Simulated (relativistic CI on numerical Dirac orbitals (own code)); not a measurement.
# One change at a time: Fr LXXXI

Base calculation: Dirac-Coulomb-Breit CI, KLI orbitals optimised for each configuration, a model potential for QED, unscaled Slater integrals.

Configurations in the expansion (outside the closed core 1s2): 2s²2p³, 2s2p⁴, 2p⁵, 2s²2p²3s, 2p⁴3s, 2s²2p²3p, 2p⁴3p, 2s²2p²3d, 2p⁴3d, 2s2p³3s, 2s2p³3p, 2s2p³3d, 2s²2p²4s, 2s²2p²4p, 2s²2p²4d, 2s²2p²4f. Levels of other configurations are missing.

The lowest level and the first level of each name with at least 55 % of one term (blank where a level has no safe partner in the second run):

```csv
Level,Base (eV),Shift (eV)
2s²2p³ ²P°3/2,0.0,0.0
2s²2p³ ⁴S°3/2,2998.7,-0.5
2s²2p³ ²D°5/2,3021.0,-0.5
2s²2p³ ²P°1/2,3091.5,-0.8
2s2p⁴ ⁴P5/2,3453.7,-0.5
2s2p⁴ ²S1/2,3589.1,-0.3
2s2p⁴ ⁴P3/2,6490.1,-0.9
2s2p⁴ ²D5/2,6534.0,-0.7
2s2p⁴ ²P1/2,6623.9,-0.4
2s2p⁴ ²D3/2,6629.2,-0.3
2p⁵ ²P°3/2,7132.1,+0.1
2p⁵ ²P°1/2,10170.6,-0.1
2s²2p²3s ⁴P3/2,15151.0,
2s²2p²3s ²P1/2,15163.8,
2s²2p²3s ²D5/2,15170.1,
2s²2p²3s ²D3/2,15179.3,
2s²2p²3p ²F°7/2,16192.1,
2s²2p²3p ²D°5/2,16229.4,
2s²2p²3d ⁴D1/2,16311.4,
2s²2p²3d ²G7/2,16319.4,
2s²2p²3d ²G9/2,16528.5,
2s²2p²3d ²F7/2,16559.3,
```

At this charge energies of transitions that change n are usually good to better than 1 %, and those within a shell (Δn = 0) to a few per cent.

Task: One thing was changed in a second run, which moved the levels as shown. Which?
A. valence Slater integrals scaled by 0.9
B. Breit term removed
C. QED terms removed
D. only the first 3 configurations

Result: D. Only the first 3 configurations. With fewer configurations the levels that remain lose their mixing partners.

LS names give the leading component of a level, which can be under half, so a name can repeat, a term be missing and a line seem to break the LS rules.

Of two timed runs behind this, the shorter took 0.07 s of wall time and the longer 0.92 s, on one thread (processor not recorded).
